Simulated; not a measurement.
Ts, 117 electrons, occupied as [Rn] 5f14 6d10 7s2 7p5 (a chosen configuration; the ground configuration is not known). All-electron calculation, scalar-relativistic Kohn-Sham, r2SCAN, spin-polarised, spherical densities, finite nucleus; open shells are filled with parallel spins first (spin-orbit coupling, left out, can overturn this in heavy ions); meta-GGA in the generalised Kohn-Sham scheme; Fermi nuclear charge, rms radius 6.13 fm (estimated from 0.836 A^(1/3) + 0.57 fm). Program: a radial shooting solver on a logarithmic mesh with Libxc functionals.

Radial electron density D(r) = 4 pi r^2 rho(r):

```
   r/bohr * D(r) (the largest magnitude, 248, reaches the edge; | marks zero)
 0.001307 |                        *
 0.001785 |                              *
 0.002458 |                                    *
 0.003386 |                                        *
 0.004625 |                                         *
  0.00637 |                                       *
 0.008772 |                                   *
  0.01198 |                                  *
   0.0165 |                                        *
  0.02273 |                                                   *
  0.03105 |                                                      *
  0.04276 |                                             *
  0.05888 |                                            *
  0.08044 |                                                      *
   0.1108 |                                              *
   0.1526 |                                      *
   0.2084 |                                          *
    0.287 |                         *
   0.3921 |                 *
     0.54 |                *
   0.7436 |         *
    1.016 |     *
    1.399 |  *
    1.927 |*
    2.632 |*
    3.625 *
    4.992 *
    6.819 *
    9.391 *
```

D(r) has 5 maxima, at r = 0.00448, 0.0287, 0.0851, 0.199, 0.453 bohr, and minima at 0.0112, 0.0514, 0.144, 0.371 bohr, inside which lie 1.76, 10.41, 30.25, 62.68 electrons.

Cost: the calculation behind this took 0.43 s of wall time on one thread (processor not recorded).
